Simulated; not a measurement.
A basis-limit estimate, worked out

An elementary step of C$_{2}$H$_{7}$AlO$_{2}$, singlet (C₂H₇AlO₂ ([CH3][CH2][Al]([OH])[OH]) → AlH₃O₂ ([OH][AlH][OH]) + C₂H₄ (C=C); bonds formed: Al1–H4; bonds broken: Al1–C2, C3–H4). “Start” is the structure reached by relaxing down from the saddle towards the reactants; PBE0-D4/def2-TZVP structures. The saddle:

Al1  (-0.206, -0.681, 0.387)
C2  (-0.200, 1.305, -0.331)
C3  (0.964, 0.757, -0.872)
H4  (1.226, -0.892, -0.446)
O5  (0.176, -0.780, 2.049)
O6  (-1.547, -1.424, -0.372)
H7  (-1.088, 1.380, -0.946)
H8  (-0.126, 1.938, 0.546)
H9  (1.933, 0.974, -0.437)
H10  (0.994, 0.436, -1.907)
H11  (-0.490, -0.637, 2.719)
H12  (-1.637, -2.375, -0.390)
(Å)

Basis: def2-TZVPP and def2-QZVPP; cores frozen in the correlated methods.

Energies in eV:

| quantity | saddle | start |
| --- | --- | --- |
| Hartree–Fock, triple zeta (X = 3) | -12833.14403 | -12835.35702 |
| Hartree–Fock, quadruple zeta (X = 4) | -12833.65776 | -12835.86807 |
| MP2 correlation, X = 3 | -25.07633 | -24.94671 |
| MP2 correlation, X = 4 | -26.93171 | -26.80795 |
| CCSD(T) correlation, X = 3 | -26.95274 | -26.73964 |

Work out the barrier at the basis limit: extrapolate Hartree–Fock as E(X) = E∞ + A exp(−7.88 √X) and the MP2 correlation as E(X) = E∞ + B X^−2.97 (the exponents that Neese and Valeev fitted for def2-TZVPP and QZVPP), then add CCSD(T) − MP2 in triple zeta.

Each step is linear, so take the differences first (saddle − start): Hartree–Fock 2.21299 (X = 3) and 2.21031 (X = 4); MP2 correlation -0.12962 and -0.12376; CCSD(T) correlation -0.21310.
Two points give E∞ = E(4) + w [E(4) − E(3)], with w = 1/(exp(7.88 (2 − √3)) − 1) = 0.1377 for Hartree–Fock and w = 1/((4/3)^2.97 − 1) = 0.7407 for the correlation.
Hartree–Fock: 2.21031 + 0.1377 × (-0.00268) = 2.2099 eV.
MP2 correlation: -0.12376 + 0.7407 × 0.00586 = -0.1194 eV.
CCSD(T) − MP2: -0.21310 − (-0.12962) = -0.0835 eV.
Sum: 2.2099 + (-0.1194) + (-0.0835) = 2.0070 eV, or 46.28 kcal/mol. Plain CCSD(T) in triple zeta gives 1.9999 eV, so the larger basis shifts the result by 0.0071 eV.

No T1 diagnostic of these runs exceeds 0.015.

Such eliminations are a main way in which metal alkyl precursors decompose in metal-organic vapour deposition.

Labels in which every atom is bracketed show which atoms are joined, not bond orders.

For scale, one of the runs: CCSD(T)/def2-TZVPP, 264 basis functions, launched by `dft run in.yaml --threads 8 --pin off --events-out ev --progress --plain --max-ram 19148MiB`. The run took 100 s on 8 CPU threads of an Arm Neoverse V1 (shared host), with 6.6 GiB of host memory at its peak.
